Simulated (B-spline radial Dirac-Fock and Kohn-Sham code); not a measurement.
## M3 emission of Bh⁵⁺

System: bohrium as Bh⁵⁺, configuration [Rn] 5f14 6d2 (predicted ground configuration).

The run's input, task.json:

```json
{"items": [{
  "Z": 107,
  "q": 5,
  "cfg": [[1, 0, 2], [2, 0, 2], [2, 1, 6], [3, 0, 2], [3, 1, 6], [3, 2, 10], [4, 0, 2], [4, 1, 6], [4, 2, 10], [4, 3, 14], [5, 0, 2], [5, 1, 6], [5, 2, 10], [5, 3, 14], [6, 0, 2], [6, 1, 6], [6, 2, 2]],
  "A": 270,
  "rrms": 5.9733,
  "do": ["binding", "quiet", "decay"],
  "holes": ["K", "L1", "L2", "L3", "M1", "M2", "M3", "M4", "M5", "N1", "N2", "N3", "N4", "N5", "N6", "N7"]
}]}
```

Launch: `python xray_run.py task.json out`

Calculated with a B-spline atomic structure program, using independent-particle radiative and Coulomb Auger rates from relativistic LDA hole-state orbitals, with Dirac-Fock energies.

```tsv
line	multipole	energy (eV)	width (meV)	share (%)
M3-M4	E1	735.0	0.220	0.0635
M3-M5	E1	1091.9	7.11	2.05
M3-N1	E1	3991.1	57.8	16.7
M3-N2	E2	4221.1	0.229	0.0659
M3-N3	E2	4783.1	0.203	0.0585
M3-N4	E1	5138.9	24.8	7.14
M3-N5	E1	5234.0	177	51.1
M3-N6	E2	5703.1	0.620	0.179
M3-N7	E2	5729.8	3.70	1.07
M3-O1	E1	5897.2	15.9	4.57
M3-O2	E2	5997.6	0.0568	0.0164
M3-O3	E2	6149.4	0.0643	0.0185
M3-O4	E1	6297.0	6.40	1.84
M3-O5	E1	6319.4	47.3	13.6
M3-P1	E1	6428.1	3.56	1.03
M3-O6	E2	6491.6	0.0695	0.0200
M3-O7	E2	6495.6	0.426	0.123
M3-P4	E1	6533.4	0.174	0.0500
M3-P5	E1	6535.6	1.29	0.370
```

The listed lines hold 100.0 % of the radiative rate. The radiative width is 0.347 eV in the length form and 0.346 eV in the velocity form; the two differ because the transition energies are not eigenvalue differences of the potential that gave the orbitals.
